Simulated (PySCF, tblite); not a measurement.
Isomers of C5H14OSi2, one GFN2-xTB conformer each. Single-point energies are computed at PBE0/pcSseg-1 (PySCF, gas phase, no added dispersion term), electronic only.

Question: Rank them by PBE0/pcSseg-1 energy, lowest first (kJ/mol).
A. `[CH3:1][CH:2]([CH3:3])/[C:4]([SiH3:5])=[CH:6]/[O:7][SiH3:8]` with C1–C2–C4–Si5 61°, C4–C6–O7–Si8 177°
B. `[CH3:1][CH2:2][Si@@H:3]1[CH2:4][O:5][C@@H:6]([SiH3:7])[CH2:8]1` with C1–C2–Si3–C4 177°, C2–Si3–C4–O5 -136°, Si3–C4–O5–C6 42°, C4–O5–C6–Si7 -176°, O5–C6–C8–Si3 33°
C. `[SiH3:1][CH2:2][SiH:3]1[CH2:4][CH2:5][O:6][CH2:7][CH2:8]1` with Si1–C2–Si3–C4 178°, C2–Si3–C4–C5 162°, Si3–C4–C5–O6 -57°, C4–C5–O6–C7 73°, C5–O6–C7–C8 -73°
D. `[CH3:1][CH2:2]/[C:3](=[CH:4]/[SiH3:5])[Si@H:6]([CH3:7])[OH:8]` with C1–C2–C3–C4 103°, C2–C3–Si6–C7 -119°, C3–Si6–O8–H 60°
E. `[CH3:1][O:2][CH2:3][SiH2:4][SiH2:5][CH:6]1[CH2:7][CH2:8]1` with C1–O2–C3–Si4 179°, O2–C3–Si4–Si5 42°, C3–Si4–Si5–C6 55°, Si4–Si5–C6–C7 -152°
F. `[CH3:1][CH2:2][O:3][Si@@H:4]([CH3:5])/[CH:6]=[CH:7]/[SiH3:8]` with C1–C2–O3–Si4 -175°, C2–O3–Si4–C5 60°, O3–Si4–C6–C7 -174°
G. `[SiH3:1][SiH2:2][O:3][CH:4]1[CH2:5][CH2:6][CH2:7][CH2:8]1` with Si1–Si2–O3–C4 -178°, Si2–O3–C4–C5 169°, O3–C4–C5–C6 113°, C4–C5–C6–C7 30°, C5–C6–C7–C8 -41°, C6–C7–C8–C4 37°
H. `[CH3:1]/[CH:2]=[CH:3]/[CH2:4][SiH2:5][O:6][CH2:7][SiH3:8]` with C2–C3–C4–Si5 -107°, C3–C4–Si5–O6 -176°, C4–Si5–O6–C7 180°, Si5–O6–C7–Si8 -153°

Answer: D (0.0), G (22.4), F (31.5), C (43.4), A (86.2), H (86.3), B (105.3), E (203.2).

As drawn, the lowest has an O–H bond, an Si–O bond and a C=C bond outside aromatic rings, which the highest lacks; the highest has a three-membered ring and an Si–Si bond, which the lowest lacks. Neighbours about 10 kJ/mol apart or less ([SiH3][SiH2]OC1CCCC1 and CCO[Si@@H](C)/C=C/[SiH3]; CC(C)/C([SiH3])=C/O[SiH3] and C/C=C/C[SiH2]OC[SiH3]) can change places with a better method, another conformer or zero-point energy. GFN2-xTB itself gives, in the same order: 140.0, 0.0, 166.6, 204.8, 49.0, 120.4, 226.2, 316.3. GFN2-xTB puts [SiH3][SiH2]OC1CCCC1 lowest instead; measured from each level's own lowest isomer, the values differ by up to 161.4 kJ/mol ([SiH3]C[SiH]1CCOCC1: 204.8 against 43.4).

Question: Which frontier levels, dipoles and rotational constants go with these structures?

Answer: 
| SMILES | HOMO (eV, PBE0/pcSseg-1) | LUMO (eV) | dipole (D) | A, B, C (MHz) |
| --- | --- | --- | --- | --- |
| CC/C(=C/[SiH3])[Si@H](C)O | -7.56 | -0.78 | 1.22 | 1365, 1099, 779.1 |
| [SiH3][SiH2]OC1CCCC1 | -7.84 | -0.15 | 1.45 | 3415, 615.2, 574.5 |
| CCO[Si@@H](C)/C=C/[SiH3] | -7.71 | -0.67 | 1.58 | 2655, 509.4, 448.4 |
| [SiH3]C[SiH]1CCOCC1 | -7.24 | 0.71 | 0.90 | 3191, 703.5, 612.4 |
| CC(C)/C([SiH3])=C/O[SiH3] | -6.69 | 0.10 | 1.79 | 2413, 681.3, 607.3 |
| C/C=C/C[SiH2]OC[SiH3] | -6.74 | 0.39 | 0.74 | 6243, 387.9, 376.9 |
| CC[Si@@H]1CO[C@@H]([SiH3])C1 | -7.08 | 0.78 | 2.19 | 3083, 694.3, 609.6 |
| COC[SiH2][SiH2]C1CC1 | -7.54 | 0.34 | 1.93 | 1637, 988.5, 700.1 |

Question: What happens when harmonic zero-point energies from GFN2-xTB frequencies are added?

Answer: 
```tsv
SMILES	ZPE (kJ/mol)	electronic (kJ/mol)	with ZPE (kJ/mol)
CC/C(=C/[SiH3])[Si@H](C)O	446.8	0.0	0.0
[SiH3][SiH2]OC1CCCC1	456.1	22.4	31.6
CCO[Si@@H](C)/C=C/[SiH3]	445.6	31.5	30.3
[SiH3]C[SiH]1CCOCC1	456.6	43.4	53.2
CC(C)/C([SiH3])=C/O[SiH3]	439.7	86.2	79.1
C/C=C/C[SiH2]OC[SiH3]	441.7	86.3	81.1
CC[Si@@H]1CO[C@@H]([SiH3])C1	454.3	105.3	112.8
COC[SiH2][SiH2]C1CC1	450.2	203.2	206.6
```

The zero-point energies span 16.9 kJ/mol. The lowest isomer stays, but the order above it changes.

Wall time of the runs with 22 atoms in the input, where recorded: PBE0/pcSseg-1 NMR shielding in PySCF (8 runs), 84 s to 4.2 min each. They ran on one thread of various Arm Neoverse and Intel Xeon processors (where recorded). The times give a sense of scale. Some hosts were shared with other jobs.
